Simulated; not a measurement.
The numbers below are computed, except where a source is named.
Isoelectronic series with 3 electrons, each ion in its NIST ground configuration. Code: a radial shooting solver on a logarithmic mesh with Libxc functionals. Model: scalar-relativistic Kohn-Sham, PBE, spin-polarised, spherical densities, finite nucleus; open shells are filled with parallel spins first (spin-orbit coupling, left out, can overturn this in heavy ions); Fermi nuclear charge, rms radius of each element as measured or else 0.836 A^(1/3) + 0.57 fm. Total energies (hartree) and mean radii <r> (bohr) (* marks an orbital that is empty in some or all of the ions):

ion    configuration  E (hartree)   2p up*    2s up  1s down    1s up
Ag44+       [He] 2s1  -2514.56868   0.1080   0.1260  0.03093  0.03094
Sn47+       [He] 2s1  -2861.63882   0.1010   0.1175  0.02890  0.02890
I50+        [He] 2s1  -3233.85415  0.09474   0.1101  0.02708  0.02708
Ba53+       [He] 2s1   -3631.9556  0.08920   0.1034  0.02545  0.02545
Pr56+       [He] 2s1   -4056.7699  0.08423  0.09732  0.02397  0.02398
Sm59+       [He] 2s1   -4509.1788  0.07974  0.09183  0.02263  0.02263
Tb62+       [He] 2s1   -4990.2714  0.07565  0.08681  0.02141  0.02141
Er65+       [He] 2s1   -5501.0650  0.07193  0.08221  0.02028  0.02028
Lu68+       [He] 2s1   -6042.8962  0.06851  0.07797  0.01924  0.01924
W71+        [He] 2s1   -6617.2348  0.06537  0.07404  0.01827  0.01827
Ir74+       [He] 2s1   -7225.5795  0.06246  0.07038  0.01737  0.01737
Hg77+       [He] 2s1   -7869.7004  0.05977  0.06696  0.01652  0.01652
Bi80+       [He] 2s1   -8551.6217  0.05726  0.06375  0.01573  0.01573
Rn83+       [He] 2s1   -9273.3421  0.05492  0.06074  0.01498  0.01498
Ac86+       [He] 2s1  -10038.0845  0.05273  0.05788  0.01427  0.01427
U89+        [He] 2s1  -10847.6627  0.05068  0.05518  0.01360  0.01360
Am92+       [He] 2s1  -11706.4926  0.04875  0.05262  0.01296  0.01296
Cf95+       [He] 2s1  -12618.7266  0.04693  0.05016  0.01235  0.01235
Md98+       [He] 2s1  -13587.5020  0.04522  0.04782  0.01176  0.01176

Time and hardware: 19 timed runs behind this took 0.09 s of wall time each, on one thread (processor not recorded).
